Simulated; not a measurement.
Exchange energies: the exact (Fock) value of the Kohn-Sham orbitals and density-functional approximations, as 100 (|E| - |E exact|)/|E exact|, negative where the magnitude is too small. Species: B2+ [He] 2s1; Sn4+ [Kr] 4d10; Ra+ [Rn] 7s1; Se4+ [Ar] 3d10 4s2. Calculated with a radial shooting solver on a logarithmic mesh with Libxc functionals: non-relativistic Kohn-Sham, exchange-only LDA, spin-polarised, spherical densities, point nucleus. Every spin shell is full or empty, so the densities are truly spherical. Functionals are evaluated on that one density, not self-consistently.

| functional | B2+ | Sn4+ | Ra+ | Se4+ |
|---|---|---|---|---|
| exact (hartree) | -3.19154 | -157.643 | -401.045 | -83.9717 |
| LDA | -13.35 | -4.91 | -3.68 | -5.60 |
| B88 | -0.27 | -0.01 | +0.02 | +0.19 |
| PBE | -1.25 | -0.47 | -0.37 | -0.29 |
| OPTX | -0.12 | +1.22 | +1.96 | +0.96 |
| WC | -3.29 | -0.91 | -0.63 | -0.89 |
| SOGGA | -5.76 | -2.32 | -1.77 | -2.49 |
| B86b | -0.34 | -0.05 | -0.04 | +0.19 |
| MS2 | +0.46 | -0.62 | -0.71 | -0.32 |

Cost: 4 timed runs behind this took 0.12 to 0.46 s of wall time each, on one thread (processor not recorded).
